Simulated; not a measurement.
Results of a calculation; reference values are marked as such.
Co2+, 25 electrons, occupied as [Ar] 3d7.

Code: a radial shooting solver on a logarithmic mesh with Libxc functionals. Model: non-relativistic Kohn-Sham, PW91, spin-unpolarised, spherical densities, point nucleus.

Energy parts (hartree):
| part | energy |
|---|---|
| total | -1381.81466 |
| kinetic | 1380.75920 |
| electron-nucleus | -3275.31568 |
| Hartree | 571.53173 |
| exchange-correlation | -58.78991 |

Orbitals (lengths in bohr, moments of r in powers of bohr; r(max) is where P^2 peaks):
| orbital | occ. | eigenvalue (hartree) | r(max) | <r^2> |
|---|---|---|---|---|
| 1s | 2 | -276.9712 | 0.03750 | 0.004341 |
| 2s | 2 | -33.14145 | 0.2160 | 0.07894 |
| 2p | 6 | -28.87253 | 0.1731 | 0.06277 |
| 3s | 2 | -4.36839 | 0.6767 | 0.7092 |
| 3p | 6 | -3.09221 | 0.6818 | 0.7935 |
| 3d | 7 | -1.00489 | 0.6660 | 1.345 |
| 4s | 0 | -0.76223 | 2.121 | 6.859 |
| 4p | 0 | -0.54171 | 2.537 | 9.658 |

The highest occupied level is 3d at -27.345 eV. The electron density at the nucleus is 1.337e+04 e/bohr^3. For comparison, the ionisation energy in NIST's Atomic Spectra Database is 33.5 eV (semi-empirical). In exact Kohn-Sham theory the highest level is minus the ionisation energy, but local and semilocal functionals leave it too shallow, through self-interaction and a potential that decays too fast; potentials with the right tail come closer. The density falls to 0.001 e/bohr^3 at r = 3.01 bohr. Virial ratio -V/T = 2.00076. Summed over all electrons, <r^2> = 16.14 bohr^2, which gives a Langevin (diamagnetic) susceptibility term of -12.8 x 10^-6 cm^3/mol.

Beside tabulated values, note that spin-unpolarised runs miss the spin-polarisation part of the exchange energy of open shells.

Cost: the run behind this needed 0.11 s on one thread (processor not recorded).
